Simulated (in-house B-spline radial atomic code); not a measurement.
The outermost shell (largest non-relativistic mean radius) with and without relativity; Dirac values are averaged over j. Computed with a radial B-spline atomic code at the basis-set limit: non-relativistic Hartree-Fock and Dirac-Hartree-Fock, averages of the configuration (point nuclei without relativity, finite nuclei with it).

```csv
ion,configuration,outermost shell,radius non-relativistic (bohr),radius Dirac (bohr),radius change (%),level non-relativistic (eV),level Dirac (eV),spin-orbit splitting (eV)
Es,[Rn] 5f11 7s2,7s,4.9689,4.1843,-15.791,-4.542,-5.4788,-
Fm,[Rn] 5f12 7s2,?,?,?,?,?,?,?
Md,[Rn] 5f13 7s2,?,?,?,?,?,?,?
No,[Rn] 5f14 7s2,7s,4.8642,4.0298,-17.153,-4.639,-5.6962,-
Lr,[Rn] 5f14 7s2 7p1,7p,5.2528,5.2835,0.58434,-4.155,-3.8426,0.96421
Rf,[Rn] 5f14 6d2 7s2,7s,4.4116,3.4545,-21.693,-5.253,-7.4442,-
Db,[Rn] 5f14 6d3 7s2,7s,4.2608,3.2784,-23.057,-5.473,-8.0771,-
Sg,[Rn] 5f14 6d4 7s2,?,?,?,?,?,?,?
Bh,[Rn] 5f14 6d5 7s2,7s,4.0274,2.998,-25.559,-5.833,-9.2628,-
Hs,[Rn] 5f14 6d6 7s2,7s,3.9331,2.8806,-26.759,-5.985,-9.8456,-
Mt,[Rn] 5f14 6d7 7s2,7s,3.8493,2.7739,-27.937,-6.124,-10.431,-
Ds,[Rn] 5f14 6d9 7s1,7s,4.117,2.7152,-34.05,-5.393,-10.841,-
```

Q: Fill in the row of Fm.

A: outermost shell: 7s; radius non-relativistic (bohr): 4.9327; radius Dirac (bohr): 4.1322; radius change (%): -16.228; level non-relativistic (eV): -4.575; level Dirac (eV): -5.5498.

Q: Fill in the row of Md.

A: outermost shell: 7s; radius non-relativistic (bohr): 4.8978; radius Dirac (bohr): 4.0807; radius change (%): -16.684; level non-relativistic (eV): -4.607; level Dirac (eV): -5.6223.

Q: Fill in the row of Sg.

A: outermost shell: 7s; radius non-relativistic (bohr): 4.1352; radius Dirac (bohr): 3.129; radius change (%): -24.332; level non-relativistic (eV): -5.664; level Dirac (eV): -8.6771.

Time and hardware: 24 timed runs behind this needed 0.11 to 3.3 s of wall time each (median 1.1 s), on one thread (processor not recorded).
